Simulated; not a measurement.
Results of a calculation; reference values are marked as such.
The iron ion Fe11+, 15 electrons, occupied as [Ne] 3s2 3p2.75 4p0.25 (fractional occupations, a model configuration).

Level of theory: non-relativistic Kohn-Sham, exchange-only B88, spin-polarised, spherical densities, point nucleus; open shells are filled with parallel spins first (a radial shooting solver on a logarithmic mesh with Libxc functionals).

Energy parts (eV):
part                  energy
total             -32979.030
kinetic            32979.030
electron-nucleus  -73759.562
Hartree             9044.892
exchange           -1243.390

Orbitals (lengths in bohr, moments of r in powers of bohr; <r^-3> diverges for s and p1/2):
orbital,occ.,eigenvalue (eV),<1/r>,<r>,<r^-3>
1s up,1,-7246.061,25.52,0.05915,-
1s down,1,-7244.017,25.52,0.05913,-
2s up,1,-1109.664,5.497,0.2685,-
2s down,1,-1107.819,5.499,0.2681,-
2p up,3,-1001.372,5.448,0.2349,469.5
2p down,3,-998.8582,5.448,0.2347,469.1
3s up,1,-348.3858,2.000,0.7157,-
3s down,1,-338.7808,1.990,0.7192,-
3p up,2.75,-314.6692,1.930,0.7124,86.48
3p down,0,-305.1957,1.922,0.7163,85.93
4p up,0.25,-149.5020,0.9435,1.487,27.54
4p down,0,-145.4267,0.9351,1.503,27.25

The highest occupied level is 4p up at -149.50 eV. The configuration is held as typed, so some empty levels lie below it. The electron density at the nucleus is 1.198e+04 e/bohr^3. The spin density at the nucleus is -0.915 e/bohr^3 (1s -1.892, 2s -0.049, 3s 1.027), a Fermi contact field of -47.9 T. The density falls to 0.001 e/bohr^3 at r = 2.22 bohr.

Cost: the calculation behind this took 0.13 s of wall time on one thread (processor not recorded).
